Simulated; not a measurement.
Q: The mean radii <r> (bohr) of the occupied orbitals of an atom or ion are listed with their occupations. Method: scalar-relativistic Kohn-Sham, r2SCAN, spin-polarised, spherical densities, finite nucleus; meta-GGA in the generalised Kohn-Sham scheme; Fermi nuclear charge, rms radius of each element as measured or else 0.836 A^(1/3) + 0.57 fm; computed with a radial shooting solver on a logarithmic mesh with Libxc functionals.

| orbital | occ. | <r> |
|---|---|---|
| 1s up | 1 | 0.01161 |
| 1s down | 1 | 0.01161 |
| 2s up | 1 | 0.04851 |
| 2s down | 1 | 0.04847 |
| 2p up | 3 | 0.04666 |
| 2p down | 3 | 0.04661 |
| 3s up | 1 | 0.1221 |
| 3s down | 1 | 0.1222 |
| 3p up | 3 | 0.1270 |
| 3p down | 3 | 0.1272 |
| 3d up | 5 | 0.1149 |
| 3d down | 1 | 0.1152 |

Name the element and its charge. Open shells, if any, are filled with parallel spins first.

A: Z = 102, nobelium, charge +78: No78+ in [Ar] 3d6. The 1s radius gives Z: for a bare nucleus <r> = (2 gamma + 1)/(2Z) with gamma = sqrt(1 - (Z/c)^2), 0.01145 bohr for Z = 102, and screening makes it slightly larger (0.01161 here). The occupations add up to 24, and the charge is Z minus that.

Cost: the calculation behind this took 0.12 s on one thread (processor not recorded).
